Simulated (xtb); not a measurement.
Input for xtb:
```
$ xtb mol.xyz --gfn 2 --uhf 1 --opt vtight --json

# file mol.xyz
5

Cl     2.24558200    -0.35422473     0.00802589
C      0.63693433    -0.54327616     0.00215626
C     -0.44548685     0.16618613     0.00921571
Cl    -2.06162282    -0.55284660    -0.07119145
H     -0.48698336     1.22267336     0.03203475
```

**Question.** What does this run give for the dipole moment, total energy at the end of the optimisation?

**Answer.** 
The dipole moment is 1.83 D. The total energy at the end of the optimisation is -13.7713 Eh.
